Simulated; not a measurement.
Computed with an electronic-structure code on PBE0-D4/def2-TZVP structures; ΔE is electronic, products minus reactants. CCSD(T)/CBS is the MP2 limit (def2-TZVPP, def2-QZVPP) plus CCSD(T) − MP2 in def2-TZVPP, frozen cores. This one scheme is used for every species. Functionals use def2-TZVPP. B3LYP here is the variant with VWN-RPA as its local correlation; programs differ in this. Scalar relativity is left out up to krypton. One conformer a species, not always the lowest.

Consider the hydrogenolysis of a C–O bond: `O[CH](Cl)[Zn][F]` + H₂ → `[F][Zn][CH2]Cl` + H₂O.

`O[CH](Cl)[Zn][F]`:

Cartesian coordinates in Å:
```
O -0.385 1.219 0.953
C 0.391 0.223 0.403
Cl 0.465 -1.252 1.495
Zn -0.074 -0.523 -1.339
F -0.501 -1.218 -2.885
H -1.309 0.952 0.963
H 1.413 0.598 0.411
```

H₂:

```xyz
2

H    -0.342   -0.033   -0.146
H     0.342    0.033    0.146
```

`[F][Zn][CH2]Cl`:

```xyz
6

F    -1.070   -0.794    2.662
Zn   -0.373   -0.374    1.115
C     0.372    0.104   -0.596
Cl   -0.776    1.185   -1.446
H     0.533   -0.764   -1.234
H     1.314    0.643   -0.501
```

H₂O:

Z-matrix (Å, degrees):
```
O
H 1 0.960
H 1 0.960 2 105.1
```

| level | ΔE (kJ/mol) | difference from CCSD(T)/CBS |
| --- | --- | --- |
| revPBE-D4 | -85.3 | 27.0 |
| B3LYP-D4 | -97.9 | 14.4 |
| r2SCANh-D4 | -97.9 | 14.4 |
| ωB97M-V | -103.9 | 8.4 |
| B2PLYP | -106.4 | 5.9 |
| revPBE | -94.9 | 17.4 |
| r2SCAN | -93.9 | 18.4 |
| CAM-B3LYP | -105.7 | 6.6 |
| RPA@PBE/def2-TZVPP | -105.6 | 6.7 |
| HF/def2-TZVPP | -124.5 | -12.2 |
| CCSD(T)/CBS | -112.3 | 0 |

Largest T1 diagnostic among the species: 0.016.

Leaving LDA and LC-ωPBE aside and taking each functional with its dispersion term where it has one, the values, not all of them listed here, spread over 27.0 kJ/mol, from PBE-QIDH to revPBE-D4. LDA lies +7.1 kJ/mol from PBE without D4. From BLYP to BHLYP (50 % exact exchange), in def2-TZVPP and without D4, ΔE moves by −20.8 kJ/mol.

CCSD(T)/CBS has its own doubt, a few kJ/mol, so smaller differences from it don't rank the levels.

Wall times of runs on species here (2 to 7 atoms): CCSD(T)/def2-TZVPP single point (2 runs), 0.1 to 0.3 s each on 2 threads; PBE0-D4/def2-TZVPP single point (4 runs), 0.05 to 2.2 s each on 2 to 4 threads; LC-wPBE/def2-TZVPP single point (2 runs), 1.7 to 1.9 s each on 4 threads; PBE0-D4/def2-TZVP vibrational analysis (4 runs), 0.15 to 73 s each on 2 to 4 threads. They ran on Arm Neoverse V1 or Intel Xeon Platinum 8488C (where recorded). Some hosts were shared, so the times are rough. The program was a development build.
